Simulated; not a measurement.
Ce, configuration [Xe] 4f1 6s2 6p1 (not the ground configuration).

Calculated with a radial shooting solver on a logarithmic mesh with Libxc functionals: Dirac Kohn-Sham, PBE, spin-unpolarised, spherical densities, finite nucleus; open shells fill j = l - 1/2 first; Fermi nuclear charge, rms radius 4.8771 fm.

Energy parts (hartree):
part                       energy
total                  -8864.6917
kinetic                 9509.7939
electron-nucleus      -21585.4444
Hartree                 3420.8833
exchange-correlation    -209.9245

Orbitals (lengths in bohr, moments of r in powers of bohr; r(max) is where P^2 peaks):
| orbital | occ. | eigenvalue (hartree) | r(max) | <r^2> |
|---|---|---|---|---|
| 1s1/2 | 2 | -1478.577 | 0.01574 | 0.0008209 |
| 2s1/2 | 2 | -236.7401 | 0.08922 | 0.01300 |
| 2p1/2 | 2 | -223.5307 | 0.06798 | 0.009534 |
| 2p3/2 | 4 | -207.1190 | 0.07324 | 0.01080 |
| 3s1/2 | 2 | -51.06358 | 0.2548 | 0.08862 |
| 3p1/2 | 2 | -45.46824 | 0.2416 | 0.08352 |
| 3p3/2 | 4 | -42.24297 | 0.2530 | 0.09105 |
| 3d3/2 | 4 | -32.45862 | 0.2033 | 0.07457 |
| 3d5/2 | 6 | -31.76604 | 0.2066 | 0.07670 |
| 4s1/2 | 2 | -10.41915 | 0.5934 | 0.4584 |
| 4p1/2 | 2 | -8.34076 | 0.6028 | 0.4897 |
| 4p3/2 | 4 | -7.64822 | 0.6271 | 0.5309 |
| 4d3/2 | 4 | -4.23601 | 0.6480 | 0.6332 |
| 4d5/2 | 6 | -4.11470 | 0.6559 | 0.6497 |
| 4f5/2 | 1 | -0.31118 | 0.7055 | 1.527 |
| 4f7/2 | 0 | -0.29885 | 0.7101 | 1.561 |
| 5s1/2 | 2 | -1.59532 | 1.371 | 2.563 |
| 5p1/2 | 2 | -1.02417 | 1.495 | 3.222 |
| 5p3/2 | 4 | -0.92096 | 1.560 | 3.529 |
| 6s1/2 | 2 | -0.17972 | 3.604 | 18.96 |
| 6p1/2 | 1 | -0.08400 | 4.413 | 30.37 |
| 6p3/2 | 0 | -0.07525 | 4.605 | 33.28 |

The highest occupied level is 6p1/2 at -2.286 eV. The configuration is held as typed, so some empty levels lie below it. Summed over all electrons, <r^2> = 107.5 bohr^2, which gives a Langevin (diamagnetic) susceptibility term of -85.1 x 10^-6 cm^3/mol. The density falls to 0.001 e/bohr^3 at r = 5.73 bohr. The electron density at the nucleus is 3.83e+05 e/bohr^3.

Timing: the run behind this took 0.18 s (wall time) on one thread (processor not recorded).
